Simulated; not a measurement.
Reaction (silylene formation by 1,1-elimination): `OC1([SiH3])CC1` → `OC1CC1` + `[SiH2]`

Computed with an electronic-structure code on PBE0-D4/def2-TZVP structures; ΔE is electronic, products minus reactants. CCSD(T)/CBS is the MP2 limit (def2-TZVPP, def2-QZVPP) plus CCSD(T) − MP2 in def2-TZVPP, frozen cores. This one scheme is used for every species. Functionals use def2-TZVPP. B3LYP here is the variant with VWN-RPA as its local correlation; programs differ in this. Each species was taken in one conformer, which may not be the lowest.

Task: Is it downhill or uphill in electronic energy at CCSD(T)/CBS, and by how much? (Estimate.)

Result: the program gave: Uphill: ΔE = +228.9 kJ/mol.

Task: What do these levels give: r2SCAN-D4, PBE0-D4, B3LYP-D4, PBE, r2SCAN, PBE0, B3LYP, SCS-MP2/def2-TZVPP, CCSD/def2-TZVPP, CCSD(T)/def2-TZVPP, HF/def2-QZVPP, CCSD/CBS(def2)? (Estimate.)

Result: The calculation gave: r2SCAN-D4 247.8, PBE0-D4 238.1, B3LYP-D4 223.7, PBE 222.7, r2SCAN 245.2, PBE0 229.3, B3LYP 207.6, SCS-MP2/def2-TZVPP 229.4, CCSD/def2-TZVPP 214.9, CCSD(T)/def2-TZVPP 221.3, HF/def2-QZVPP 200.7, CCSD/CBS(def2) 222.5 kJ/mol.

Largest T1 diagnostic among the species: 0.014.

The D4 term adds +16.1 kJ/mol with B3LYP and +8.8 kJ/mol with PBE0; it sums over pairs of atoms, weighted by their polarisabilities, and B3LYP, whose exchange is more repulsive, gets the larger term. From PBE to PBE0 (25 % exact exchange), in def2-TZVPP and without D4, ΔE moves by +6.6 kJ/mol. In def2-TZVPP, CCSD(T) changes the Hartree–Fock value by +21.4 kJ/mol (the triples alone add +6.4 kJ/mol) and MP2 changes it by +42.6 kJ/mol.

Wall-clock times of runs on species here (3 to 13 atoms): PBE0-D4/def2-TZVPP single point (3 runs), 0.25 to 2.2 s each on 2 to 4 threads; CCSD(T)/def2-QZVPP single point, 2.1 s on 2 threads; MP2/def2-QZVPP single point (2 runs), 9.5 to 20 s each on 4 threads; CCSD(T)/def2-TZVPP single point (3 runs), 0.35 s to 1.8 min each on 2 to 4 threads. The processor was Intel Xeon Platinum 8488C (where recorded). Some hosts were shared with other jobs. The program was a development build.
